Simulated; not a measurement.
The numbers below are computed, except where a source is named.
Rf4+, 100 electrons, occupied as [Rn] 5f14. Level of theory: non-relativistic Kohn-Sham, PBE, spin-polarised, spherical densities, point nucleus; relativity is left out, which matters for an element this heavy (a radial shooting solver on a logarithmic mesh with Libxc functionals).

Normalised radial functions P(r) = r R(r), r in bohr:

```
   r/bohr * 6s, o 5f, + 6p (the largest magnitude, 1.18, reaches the edge; | marks zero, & curves that meet)
 0.001792                             &*
 0.002086                             & *
 0.002409                             & *
 0.002782                             & *
 0.003239                             & *
  0.00374                             & *
 0.004319                             &  *
 0.004988                             o+ *
 0.005807                             o+ *
 0.006707                             o+ *
 0.007746                             o+ *
 0.008945                             o+ *
  0.01041                             o +*
  0.01203                             o &
  0.01389                             o &
  0.01604                             o* +
  0.01867                             &  +
  0.02157                            *o   +
  0.02491                           * o   +
    0.029                          *  o   +
  0.03349                         *   o   +
  0.03867                        *    |o  +
  0.04466                        *    |o +
  0.05199                         *   |+o
  0.06005                           *+| o
  0.06935                           + *  o
  0.08009                         +   |  * o
  0.09324                       +     |    * o
   0.1077                       +     |      * o
   0.1244                        +    |     *    o
   0.1448                           + |  *         o
   0.1672                            *| +           o
   0.1931                        *    |    +         o
    0.223                     *       |       +     o
   0.2596                    *        |       + o
   0.2998                       *     |    &
   0.3462                            o&
   0.3999                    o  +     |      *
   0.4655             o     +         |           *
   0.5376       o         +           |            *
   0.6209   o                +        |        *
    0.717  o                       +  |*
   0.8347   o                *        |    +
    0.964      o     *                |            +
    1.113       *  o                  |                  +
    1.296     *         o             |                     +
    1.497       *          o          |                     +
    1.729            *         o      |                  +
    1.996                 *      o    |              +
    2.324                      *   o  |         +
    2.684                         *  o|     +
      3.1                           *o|  +
     3.58                            *o+
    4.168                             &+
    4.813                             &
```

6s: eigenvalue -85.620 eV, 5 radial nodes at r = 0.0184, 0.0675, 0.164, 0.347, 0.730 bohr, <r> = 1.38 bohr, 90 % of the charge inside 1.96 bohr. 5f: eigenvalue -67.307 eV, 1 radial node at r = 0.338 bohr, <r> = 0.876 bohr, 90 % of the charge inside 1.35 bohr. 6p: eigenvalue -66.321 eV, 4 radial nodes at r = 0.0574, 0.156, 0.347, 0.759 bohr, <r> = 1.52 bohr, 90 % of the charge inside 2.18 bohr.

Cost: the calculation behind this took 0.48 s (wall time) on one thread (processor not recorded).
